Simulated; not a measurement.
`C[SiH2][SiH](F)F` + HBr → `F[SiH](F)Br` + `C[SiH3]` at 400 K and 1 bar (cleavage of the Si–Si bond).

Gas-phase electronic energies from the program, PBE0-D4/def2-TZVP geometries. CCSD(T)/CBS adds triple-zeta CCSD(T) − MP2 to the extrapolated MP2 energy (def2 sets, frozen cores). This one scheme is used for every species. For Br outer-core shells are correlated without core-valence functions, which leaves a few kJ/mol of doubt a bond. Scalar relativity is left out up to krypton. One conformer a species, not always the lowest.

```
           species  CCSD(T)/CBS energy (Eh)  H − E (kJ/mol)  S (J/(mol·K))
`C[SiH2][SiH](F)F`               -819.54558           217.4          410.4
               HBr              -2573.91920            27.6          207.2
     `F[SiH](F)Br`              -3062.76774            65.0          333.1
         `C[SiH3]`               -330.73916           180.8          277.1
```

H − E and S are ideal-gas, rigid-rotor, harmonic terms from PBE0-D4/def2-TZVP, for one conformer and one mirror image of each species. 1 Eh = 2625.50 kJ/mol, R = 8.31446 J/(mol·K).

By hand: ΔE, ΔH, ΔS and ΔG.

ΔE = (-3062.76774) + (-330.73916) − (-819.54558) − (-2573.91920) = -0.04212 Eh = -110.6 kJ/mol. Δ(H − E) = 65.0 + 180.8 − 217.4 − 27.6 = 0.8, so ΔH = -109.8 kJ/mol. ΔS = 333.1 + 277.1 − 410.4 − 207.2 = -7.4 J/(mol·K). ΔG = -109.8 − 400 × (-7.4)/1000 = -106.8 kJ/mol.

By hand: the equilibrium constant, and the temperature at which ΔG would vanish if ΔH and ΔS stayed fixed.

log₁₀ K = −ΔG/(RT ln 10) = 13.9. ΔG = 0 at ΔH/ΔS = 14838 K, far beyond where these terms or the molecules hold.

The number of gas molecules stays the same, so ΔS is small and ΔH decides. A doubt of 5 kJ/mol in ΔE shifts log₁₀ K by 0.7 here. Other conformers and mirror images would add mixing entropy, several J/(mol·K) or more a flexible species. Modes under 60 cm⁻¹, often nearly free rotors, make the harmonic entropy too high. These are equilibria of isolated gas molecules and say nothing of rates. Largest T1 diagnostic: 0.012 (customary marks: 0.02 for closed shells, 0.045 for open ones).

Wall times of runs on species here (2 to 11 atoms): PBE0-D4/def2-TZVP relaxation (4 runs), 2.5 to 34 s each; PBE0-D4/def2-TZVP vibrational analysis (4 runs), 3.5 to 79 s each. They ran on 2 to 4 threads of various AMD EPYC and Arm Neoverse processors (where recorded). Some hosts were shared, and the program was a development build.
